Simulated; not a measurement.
Relaxation of CH2Cl3Si (intended: SMILES [CH2][Si](Cl)(Cl)Cl; torsions set: H6-C1-Si2-Cl3 = 60 deg). Method: PBE0/def2-TZVP, unrestricted.

Input:
```yaml
crystal:
  periodic: [false, false, false]
  atoms:
    - { symbol: C, position_ang: [1.1565, -0.2905, -0.0286] }
    - { symbol: Si, position_ang: [-0.638, 0.1518, 0.0023] }
    - { symbol: Cl, position_ang: [-1.4673, -0.4092, 1.7648] }
    - { symbol: Cl, position_ang: [-1.6078, -0.7574, -1.5153] }
    - { symbol: Cl, position_ang: [-0.8712, 2.1628, -0.1579] }
    - { symbol: H, position_ang: [1.4953, -1.3048, 0.0729] }
    - { symbol: H, position_ang: [1.9325, 0.4475, -0.138] }
basis:
  gaussian: { orbitals: def2-TZVP }
hamiltonian:
  xc: pbe0
magnetization:
  spin_polarized: true
  initial_magnetization: 1
relax:
  f_tol: 0.004
  max_steps: 150
  escape_saddle: false
```

Output:

```
[...]
integrals: 0.14 GiB planned
1340 factors; their error is unknown
mean field: 1.82 GiB planned
mean field evaluation 1: about -46498.2070 eV, gradient 3.0e1 eV
mean field evaluation 2: about -46496.6514 eV, gradient 3.3e1 eV
mean field evaluation 4: about -46502.9459 eV, gradient 2.1e0 eV
mean field evaluation 8: about -46502.9664 eV, gradient 5.1e-2 eV
mean field evaluation 16: about -46503.1075 eV, gradient 1.4e-4 eV
mean field -46503.10752224 eV, -1708.9576805039 hartree, gradient 2.3e-5 eV, S^2 0.754435; 0 other end points of the search recorded, 0 dependent functions left out
the calculation of the forces begins
reference -46503.10755237 eV, -1708.9576816113 hartree; 37, 36 occupied and 154, 155 virtual orbitals, 1340 factors
relax step   1: F+E_penalty+E_count = -46503.10752224 eV  Δ(F+E_penalty+E_count) = +0.000e0 eV  max|allowed force component| = 9.428e-1 eV/Å  Δτ_max = 0.0000 Å  (30 SCF iters, accepted)
these checks for a lower state are left out or cut short: starts, cluster_reference, orbital_swaps, neighbouring_geometries, increment
integrals: 0.14 GiB planned
1340 factors; their error is unknown
mean field: 1.82 GiB planned
mean field -46503.12776137 eV, -1708.9584242782 hartree, gradient 1.6e-5 eV, S^2 0.754408; 0 other end points of the search recorded, 0 dependent functions left out
the calculation of the forces begins
reference -46503.12779159 eV, -1708.9584253887 hartree; 37, 36 occupied and 154, 155 virtual orbitals, 1340 factors
relax step   2: F+E_penalty+E_count = -46503.12776137 eV  Δ(F+E_penalty+E_count) = -2.024e-2 eV  max|allowed force component| = 3.146e-1 eV/Å  Δτ_max = 0.0494 Å  (33 SCF iters, accepted)
these checks for a lower state are left out or cut short: starts, cluster_reference, orbital_swaps, neighbouring_geometries, increment
integrals: 0.14 GiB planned
1340 factors; their error is unknown
mean field: 1.82 GiB planned
mean field evaluation 32: about -46503.1315 eV, gradient 1.0e-5 eV
mean field -46503.13150757 eV, -1708.9585619486 hartree, gradient 1.0e-5 eV, S^2 0.754382; 0 other end points of the search recorded, 0 dependent functions left out
the calculation of the forces begins
reference -46503.13153774 eV, -1708.9585630572 hartree; 37, 36 occupied and 154, 155 virtual orbitals, 1340 factors
relax step   3: F+E_penalty+E_count = -46503.13150757 eV  Δ(F+E_penalty+E_count) = -3.746e-3 eV  max|allowed force component| = 1.961e-2 eV/Å  Δτ_max = 0.0174 Å  (35 SCF iters, accepted)
these checks for a lower state are left out or cut short: starts, cluster_reference, orbital_swaps, neighbouring_geometries, increment
integrals: 0.14 GiB planned
1340 factors; their error is unknown
mean field: 1.81 GiB planned
mean field -46503.13154639 eV, -1708.9585633752 hartree, gradient 1.0e-5 eV, S^2 0.754383; 0 other end points of the search recorded, 0 dependent functions left out
the calculation of the forces begins
reference -46503.13157655 eV, -1708.9585644836 hartree; 37, 36 occupied and 154, 155 virtual orbitals, 1340 factors
relax step   4: F+E_penalty+E_count = -46503.13154639 eV  Δ(F+E_penalty+E_count) = -3.882e-5 eV  max|allowed force component| = 2.286e-2 eV/Å  Δτ_max = 0.0070 Å  (37 SCF iters, accepted)
these checks for a lower state are left out or cut short: starts, cluster_reference, orbital_swaps, neighbouring_geometries, increment
integrals: 0.14 GiB planned
1340 factors; their error is unknown
mean field: 1.81 GiB planned
mean field -46503.13155130 eV, -1708.9585635557 hartree, gradient 1.2e-5 eV, S^2 0.754382; 0 other end points of the search recorded, 0 dependent functions left out
the calculation of the forces begins
reference -46503.13158146 eV, -1708.9585646640 hartree; 37, 36 occupied and 154, 155 virtual orbitals, 1340 factors
relax step   5: F+E_penalty+E_count = -46503.13155130 eV  Δ(F+E_penalty+E_count) = -4.911e-6 eV  max|allowed force component| = 2.797e-2 eV/Å  Δτ_max = 0.0036 Å  (25 SCF iters, accepted)
these checks for a lower state are left out or cut short: starts, cluster_reference, orbital_swaps, neighbouring_geometries, increment
integrals: 0.14 GiB planned
1340 factors; their error is unknown
mean field: 1.82 GiB planned
mean field -46503.13143393 eV, -1708.9585592422 hartree, gradient 1.0e-5 eV, S^2 0.754379; 0 other end points of the search recorded, 0 dependent functions left out
the calculation of the forces begins
reference -46503.13146410 eV, -1708.9585603509 hartree; 37, 36 occupied and 154, 155 virtual orbitals, 1340 factors
relax step   6: F+E_penalty+E_count = -46503.13143393 eV  Δ(F+E_penalty+E_count) = +1.174e-4 eV  max|allowed force component| = 5.069e-2 eV/Å  Δτ_max = 0.0058 Å  (36 SCF iters, rejected (line search))
these checks for a lower state are left out or cut short: starts, cluster_reference, orbital_swaps, neighbouring_geometries, increment
integrals: 0.14 GiB planned
1340 factors; their error is unknown
mean field: 1.82 GiB planned
mean field -46503.13159100 eV, -1708.9585650144 hartree, gradient 1.3e-5 eV, S^2 0.754381; 0 other end points of the search recorded, 0 dependent functions left out
the calculation of the forces begins
reference -46503.13162116 eV, -1708.9585661228 hartree; 37, 36 occupied and 154, 155 virtual orbitals, 1340 factors
relax step   7: F+E_penalty+E_count = -46503.13159100 eV  Δ(F+E_penalty+E_count) = -3.969e-5 eV  max|allowed force component| = 3.792e-4 eV/Å  Δτ_max = 0.0021 Å  (27 SCF iters, accepted)
integrals: 0.14 GiB planned
1340 factors; their error is unknown
mean field: 1.82 GiB planned
mean field evaluation 64: about -46502.9655 eV, gradient 2.3e0 eV
mean field -46503.13159100 eV, -1708.9585650144 hartree, gradient 1.6e-5 eV, S^2 0.754381; 1 other end points of the search recorded, 0 dependent functions left out
the calculation of the forces begins
reference -46503.13162116 eV, -1708.9585661228 hartree; 37, 36 occupied and 154, 155 virtual orbitals, 1340 factors
Total energy: -46503.13162116 eV, -1708.9585661228 hartree
Atom 0 at     1.147670    -0.280079    -0.023003 Å, force    -0.000379     0.000358     0.000215 eV/Å
Atom 1 at    -0.616445     0.155534     0.011963 Å, force    -0.000090    -0.000048     0.000025 eV/Å
Atom 2 at    -1.472776    -0.439855     1.764131 Å, force    -0.000095    -0.000003    -0.000113 eV/Å
Atom 3 at    -1.618611    -0.765036    -1.506698 Å, force    -0.000002    -0.000001     0.000104 eV/Å
Atom 4 at    -0.841775     2.169393    -0.178588 Å, force     0.000122    -0.000160     0.000014 eV/Å
Atom 5 at     1.479219    -1.308928     0.069850 Å, force     0.000114    -0.000241    -0.000088 eV/Å
Atom 6 at     1.922719     0.469171    -0.137457 Å, force     0.000330     0.000094    -0.000157 eV/Å
Dipole moment:     0.380136    -0.092313    -0.007741 e Å
```

Vibrations at the relaxed geometry, end of the output:

```
WARN: phonons: modes at or below zero, which the zero-point energy, F, S and C_V leave out: 1, the lowest at -34.93 cm⁻¹ …
Total energy: -46503.13163651 eV, -1708.9585666871 hartree
Atom 0 at     1.147670    -0.280079    -0.023003 Å, force    -0.000313     0.000339     0.000236 eV/Å
Atom 1 at    -0.616445     0.155534     0.011963 Å, force    -0.000036    -0.000115    -0.000072 eV/Å
Atom 2 at    -1.472776    -0.439855     1.764131 Å, force    -0.000120     0.000025    -0.000081 eV/Å
Atom 3 at    -1.618611    -0.765036    -1.506698 Å, force     0.000051     0.000056     0.000156 eV/Å
Atom 4 at    -0.841774     2.169393    -0.178588 Å, force     0.000049    -0.000156     0.000034 eV/Å
Atom 5 at     1.479219    -1.308928     0.069850 Å, force     0.000053    -0.000240    -0.000093 eV/Å
Atom 6 at     1.922718     0.469171    -0.137457 Å, force     0.000317     0.000090    -0.000181 eV/Å
Dipole moment:     0.380136    -0.092313    -0.007741 e Å
Vibrations: -34.93 154.04 157.17 221.85 221.95 233.51 456.40 559.20 582.09 623.87 763.04 815.03 1379.10 3155.64 3261.46 cm⁻¹, zero-point energy 0.780131 eV
```

Outcome: the intended bonds are there; not proven a minimum (small imaginary modes left: 35i cm⁻¹). <S²> = 0.75. Bonds are judged by distance (1.2 times the sum of covalent radii, 1.32 for bridging hydrogen, 1.5 where pieces are held stiffly; atoms across a flat four-ring of two O, N, S or halogen bridges, and doubly bridged s-block atoms, are not joined).
